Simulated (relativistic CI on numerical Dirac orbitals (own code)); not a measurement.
**Sensitivity of the levels of Db LXXXIX to α and to the nuclear radius**

Calculated at this level of theory: Dirac-Coulomb-Breit CI, KLI orbitals optimised for each configuration, derivatives by finite differences, unscaled Slater integrals, QED left out (own radial code, finite nucleus).

CI space (outside the closed core [Ne]): 3s2 3p5, 3s2 3p4 3d, 3s 3p6, 3s 3p5 3d, 3s 3p4 3d2, 3p6 3d, 3p5 3d2, 3p4 3d3. Double excitations out of closed p, d and f shells are left out; levels of such configurations are missing from the list, as are those of other unlisted configurations, and high levels can miss mixing partners.

With x = (α/α₀)² − 1 an excitation energy changes as ω = ω₀ + qx; K = 2q/ω₀ is the relative enhancement. Terms are leading LS components, so labels can repeat. The field-shift factor is F = δν/δ⟨r²⟩ for the transition from the lowest level.

Lowest level 3s2 3p5 2P°_3/2.

```csv
Level,ω₀ (cm⁻¹),q (cm⁻¹),K,F (GHz/fm²)
3s2 3p4 3d 2D_3/2,3015750,383700,0.254,339
3s2 3p4 3d 4D_5/2,3103533,378200,0.244,350
3s2 3p4 3d 2F_7/2,3114636,349400,0.224,356
3s2 3p4 3d 4P_1/2,3115565,391000,0.251,306
3s2 3p4 3d 2D_3/2,3398240,396700,0.233,377
3s2 3p4 3d 2F_7/2,6218642,3.716e+06,1.2,886
3s2 3p4 3d 4F_9/2,6236637,3.701e+06,1.19,912
3s2 3p4 3d 2P_1/2,6368969,3.759e+06,1.18,746
3s2 3p4 3d 2D_5/2,6622267,3.753e+06,1.13,904
3s2 3p4 3d 2P_3/2,6716466,3.765e+06,1.12,909
3s2 3p4 3d 2D_5/2,6772747,3.767e+06,1.11,865
3s2 3p5 2P°_1/2,16525517,2.665e+07,3.23,-30600
3s 3p6 2S_1/2,19263399,2.725e+07,2.83,-89300
```

At this charge energies of transitions that change n are usually good to better than 1 %, and those within a shell (Δn = 0) to a few per cent.
